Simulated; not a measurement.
## Which method gave which barrier?

Saddle point of C2H10BN, singlet (C₂H₇B ([BH2][CH2][CH3]) + NH₃ → BNH₄ ([BH2][NH2]) + C₂H₆ (CC); bonds formed: C2–H6; dative contacts that become bonds: B1–N7; bonds broken: B1–C2, H6–N7), PBE0-D4/def2-TZVP structure:

```
atom    x (Å)    y (Å)    z (Å)
  B1   0.2112   1.2075  -0.1090
  C2   0.6076  -0.4407   0.5552
  C3  -0.5599  -1.3457   0.9166
  H4   1.2317   1.8381  -0.0509
  H5  -0.7147   1.5624   0.5697
  H6   0.2830  -0.0454  -0.7158
  N7  -0.1758   0.8505  -1.5964
  H8   1.0261   0.0408   1.4407
  H9   1.4456  -1.0133   0.1330
 H10  -0.2576  -2.1588   1.5812
 H11  -1.3451  -0.7753   1.4176
 H12  -1.0053  -1.8040   0.0281
 H13  -1.1518   0.8584  -1.8423
 H14   0.4046   1.2257  -2.3279
```

Computed with an electronic-structure code (basis: def2-TZVPP, with def2-QZVPP for the basis limit); correlated methods freeze the cores. B3LYP uses VWN-RPA correlation. Extrapolation: Hartree–Fock as exp(−7.88 √X), correlation as X^−2.97. Four methods, as single points on the PBE0-D4 structures, gave these electronic barriers from the start structure: 1.742, 1.841, 2.016, 2.331 eV.

**Question.** The methods were, in alphabetical order, B3LYP-D4, BHLYP-D4, BLYP-D4, HF. Which gave which? (Judge from chemistry; the calculation decides.)

**Answer.** Computed: BLYP-D4 1.742; B3LYP-D4 1.841; BHLYP-D4 2.016; HF 2.331 eV. For comparison, CCSD(T) at an estimated basis limit (MP2 extrapolated from triple and quadruple zeta, plus CCSD(T) − MP2 in triple zeta) gives 1.893 eV.

T1 diagnostic: at most 0.011.

The step is the kind of exchange with an N–H group that builds nitride films in atomic layer and chemical vapour deposition.

Labels in which every atom is bracketed show which atoms are joined, not bond orders.

For scale, one of the runs: CCSD(T)/def2-TZVPP, 264 basis functions, launched by `dft run in.yaml --threads 4 --pin off --events-out ev --progress --plain --max-ram 9574MiB`. The run took 6.4 min on 4 CPU threads of an AMD EPYC (shared host), with 6.8 GiB of host memory at its peak.
